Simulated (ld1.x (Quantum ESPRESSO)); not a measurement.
# Scattering properties, PAW potential for dysprosium (Dy)

| Property | Result |
| --- | --- |
| Element | Dy (Z = 66) |
| Generator | ld1.x (Quantum ESPRESSO) 7.5 |
| Type | PAW |
| Functional | PBE |
| Relativity | scalar-relativistic |
| Frozen core | [Kr] 4d10 |
| Valence charge | 20 |
| Reference configuration | 4f9 5s2 5p6 5d1 6s2 6p0 |
| Partial waves | 5s (bound): rcut 1.85, rcutus 2.25 bohr; 6s (bound): rcut 1.85, rcutus 2.25 bohr; 5p (bound): rcut 2.30, rcutus 2.80 bohr; 6p (bound, empty): rcut 2.30, rcutus 2.80 bohr; 5d (bound): rcut 1.50, rcutus 1.95 bohr; 5d channel at 1.15 Ry: rcut 1.50, rcutus 1.95 bohr; 4f (bound): rcut 1.25, rcutus 1.35 bohr; 4f channel at 3.15 Ry: rcut 1.25, rcutus 1.35 bohr |
| Local potential | all-electron potential smoothed inside 1.30 bohr (lloc = -1) |
| Core correction | a·sin(br)/r model core, default radius (ld1.x builds one for every PAW set, though the input has nlcc=.false.) |
| Augmentation charge | BESSEL, radius 1.15 bohr |

The phase is arctan(r·u′/u) with u = r·R(r), unwrapped; energies in Ry, scanned from -6 to 5 Ry. A pole is an energy at which the radial function vanishes at the test radius. The pseudo phase is shifted by a multiple of π to meet the all-electron one at the reference energy, and phase errors are pseudo minus all-electron; the curves can meet again beyond the range given. Levels narrower than the energy grid can be missing from the lists of poles. n/a: not evaluated, since a narrow level or a reset projector energy made the automatic matching unsafe.

**Question.** For each channel, where are the poles, and over which energies does the pseudopotential scatter like the atom?

**Answer.**

```tsv
channel	radius (bohr)	reference energy (Ry)	poles, all-electron	poles, pseudo	unbroken range about the reference energy with phases within 0.05 rad	phase error 1 Ry above the reference energy (rad)
s	3.05	-0.31	-3.86, 1.86	-3.86, 1.99	n/a	n/a
p	3.05	-0.10	-2.01, 3.10	-2.00, -1.14, 1.35	-0.7 to 0.2	-0.612
d	3.05	-0.17	0.43	0.43	the whole range	+0.000
f	3.05	-0.68	-0.66, 3.10	-0.66, 3.10	the whole range	+0.000
```

Note: ghost state, extra bound levels that the all-electron valence spectrum of the same l lacks: s at -70.8 eV (p not tested). A true bound ghost makes a file unfit for plane-wave use. Its overlap operator is not positive definite in a basis up to 400 Ry (lowest eigenvalue p -0.70), so the file is unfit for use: the generalised eigenproblem breaks down once the basis is large enough, and its test numbers describe a broken file.

Phases in the s channel:

```json
{"E (Ry)": "-6.00", "all-electron": "1.425", "pseudo": "4.565"}
{"E (Ry)": "-5.74", "all-electron": "1.421", "pseudo": "4.560"}
{"E (Ry)": "-5.48", "all-electron": "1.416", "pseudo": "4.553"}
{"E (Ry)": "-5.22", "all-electron": "1.411", "pseudo": "4.381"}
{"E (Ry)": "-4.96", "all-electron": "1.405", "pseudo": "1.411"}
{"E (Ry)": "-4.70", "all-electron": "1.397", "pseudo": "1.401"}
{"E (Ry)": "-4.44", "all-electron": "1.386", "pseudo": "1.389"}
{"E (Ry)": "-4.18", "all-electron": "1.366", "pseudo": "1.369"}
{"E (Ry)": "-3.92", "all-electron": "0.937", "pseudo": "0.946"}
{"E (Ry)": "-3.66", "all-electron": "-1.729", "pseudo": "-1.728"}
{"E (Ry)": "-3.40", "all-electron": "-1.755", "pseudo": "-1.753"}
{"E (Ry)": "-3.14", "all-electron": "-1.771", "pseudo": "-1.769"}
{"E (Ry)": "-2.88", "all-electron": "-1.786", "pseudo": "-1.784"}
{"E (Ry)": "-2.62", "all-electron": "-1.802", "pseudo": "-1.800"}
{"E (Ry)": "-2.36", "all-electron": "-1.820", "pseudo": "-1.818"}
{"E (Ry)": "-2.10", "all-electron": "-1.842", "pseudo": "-1.841"}
{"E (Ry)": "-1.84", "all-electron": "-1.870", "pseudo": "-1.869"}
{"E (Ry)": "-1.58", "all-electron": "-1.907", "pseudo": "-1.906"}
{"E (Ry)": "-1.32", "all-electron": "-1.959", "pseudo": "-1.957"}
{"E (Ry)": "-1.06", "all-electron": "-2.035", "pseudo": "-2.033"}
{"E (Ry)": "-0.80", "all-electron": "-2.160", "pseudo": "-2.159"}
{"E (Ry)": "-0.54", "all-electron": "-2.395", "pseudo": "-2.394"}
{"E (Ry)": "-0.28", "all-electron": "-2.885", "pseudo": "-2.885"}
{"E (Ry)": "-0.02", "all-electron": "-3.628", "pseudo": "-3.626"}
{"E (Ry)": "0.24", "all-electron": "-4.128", "pseudo": "-4.122"}
{"E (Ry)": "0.50", "all-electron": "-4.368", "pseudo": "-4.362"}
{"E (Ry)": "0.76", "all-electron": "-4.497", "pseudo": "-4.489"}
{"E (Ry)": "1.02", "all-electron": "-4.576", "pseudo": "-4.568"}
{"E (Ry)": "1.28", "all-electron": "-4.631", "pseudo": "-4.622"}
{"E (Ry)": "1.54", "all-electron": "-4.673", "pseudo": "-4.662"}
{"E (Ry)": "1.80", "all-electron": "-4.706", "pseudo": "-4.693"}
{"E (Ry)": "2.06", "all-electron": "-4.734", "pseudo": "-4.719"}
{"E (Ry)": "2.32", "all-electron": "-4.760", "pseudo": "-4.742"}
{"E (Ry)": "2.58", "all-electron": "-4.785", "pseudo": "-4.763"}
{"E (Ry)": "2.84", "all-electron": "-4.810", "pseudo": "-4.783"}
{"E (Ry)": "3.10", "all-electron": "-4.837", "pseudo": "-4.803"}
{"E (Ry)": "3.36", "all-electron": "-4.868", "pseudo": "-4.823"}
{"E (Ry)": "3.62", "all-electron": "-4.905", "pseudo": "-4.845"}
{"E (Ry)": "3.88", "all-electron": "-4.953", "pseudo": "-4.869"}
{"E (Ry)": "4.14", "all-electron": "-5.021", "pseudo": "-4.897"}
{"E (Ry)": "4.40", "all-electron": "-5.127", "pseudo": "-4.930"}
{"E (Ry)": "4.66", "all-electron": "-5.318", "pseudo": "-4.972"}
{"E (Ry)": "4.92", "all-electron": "-5.723", "pseudo": "-5.029"}
```

Cost: the run behind this took 2 s of wall time on one thread (processor not recorded).
